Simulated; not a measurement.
Consider the ligand exchange at the Si–C bond: `N[Si@H](Cl)/C=C\[Si@@H](N)Cl` + `N[SiH2]S` → `N[SiH2]S[SiH](N)Cl` + `C=C[SiH](N)Cl`.

Gas-phase electronic energies from the program, PBE0-D4/def2-TZVP geometries. CCSD(T)/CBS adds triple-zeta CCSD(T) − MP2 to the extrapolated MP2 energy (def2 sets, frozen cores). Each species was taken in one conformer, which may not be the lowest.

`N[Si@H](Cl)/C=C\[Si@@H](N)Cl`:

```xyz
16

N     1.706    0.845   -0.963
Si    0.374    1.758   -0.446
Cl    0.495    2.408    1.534
C    -1.273    0.895   -0.583
C    -1.627   -0.376   -0.367
Si   -0.565   -1.768    0.246
N     0.716   -1.147    1.192
Cl   -1.852   -3.026    1.273
H     2.517    1.315   -1.328
H     1.934    0.004   -0.453
H     0.335    2.991   -1.264
H    -2.067    1.575   -0.903
H    -2.672   -0.644   -0.532
H     0.033   -2.609   -0.815
H     1.432   -1.777    1.518
H     0.517   -0.443    1.890
```

`N[SiH2]S`:

```xyz
8

N    -0.293   -0.822   -1.133
Si   -0.094    0.453   -0.018
S     1.109   -0.148    1.660
H     0.281   -0.871   -1.957
H    -0.634   -1.728   -0.856
H    -1.387    0.908    0.555
H     0.544    1.554   -0.781
H     0.474    0.654    2.531
```

`N[SiH2]S[SiH](N)Cl`:

Cartesian coordinates in Å:
```
N -1.551 -1.244 0.284
Si 0.093 -1.673 0.434
S 1.422 -0.222 1.353
Si 0.790 1.488 0.297
N 0.424 1.059 -1.318
Cl -0.952 2.328 1.013
H -2.111 -1.152 1.118
H -1.777 -0.514 -0.375
H 0.622 -1.990 -0.911
H 0.211 -2.837 1.344
H 1.824 2.524 0.512
H 1.095 0.530 -1.852
H -0.090 1.704 -1.898
```

`C=C[SiH](N)Cl`:

Z-matrix (Å, degrees):
```
Si
C 1 1.850
Cl 1 2.077 2 107.5
N 1 1.703 2 108.9 3 -124.7
H 1 1.480 2 113.8 3 116.1
C 2 1.329 1 125.0 3 -1.3
H 2 1.090 1 116.5 3 178.8
H 4 1.008 1 120.1 2 48.9
H 4 1.007 1 120.2 2 -166.0
H 6 1.086 2 121.5 1 -0.0
H 6 1.086 2 121.9 1 -179.9
```

```tsv
species	SCS-MP2/def2-QZVPP energy (Eh)
`N[Si@H](Cl)/C=C\[Si@@H](N)Cl`	-1687.98412
`N[SiH2]S`	-744.53048
`N[SiH2]S[SiH](N)Cl`	-1549.33380
`C=C[SiH](N)Cl`	-883.21075
```

Q: Work out ΔE.

A: ΔE = (-1549.33380) + (-883.21075) − (-1687.98412) − (-744.53048) = -0.02995 Eh = -0.81 eV. CCSD(T)/CBS gives -0.80 eV.

Largest T1 diagnostic among the species: 0.011.

From PBE to PBE0 (25 % exact exchange), in def2-TZVPP and without D4, ΔE moves by −0.04 eV.

Wall-clock times of runs on species here (8 to 16 atoms): PBE0-D4/def2-TZVPP single point (4 runs), 2.8 to 17 s each on 2 to 4 threads, plus one NVIDIA H100 GPU for 2 of the runs; MP2/def2-QZVPP single point (4 runs), 7 to 25 s each on 2 to 4 threads, plus one NVIDIA H100 GPU for 2 of the runs; PBE0-D4/def2-TZVP relaxation (4 runs), 34 s to 2.6 min each on 2 to 4 threads, plus one NVIDIA H100 GPU for 2 of the runs; PBE0-D4/def2-TZVP vibrational analysis (3 runs), 75 s to 3.2 min each on 2 to 4 threads, plus one NVIDIA H100 GPU for one of the runs. They ran on AMD EPYC 7R13 or Arm Neoverse V1 (where recorded). Some hosts and some GPUs were shared, and the program was a development build.
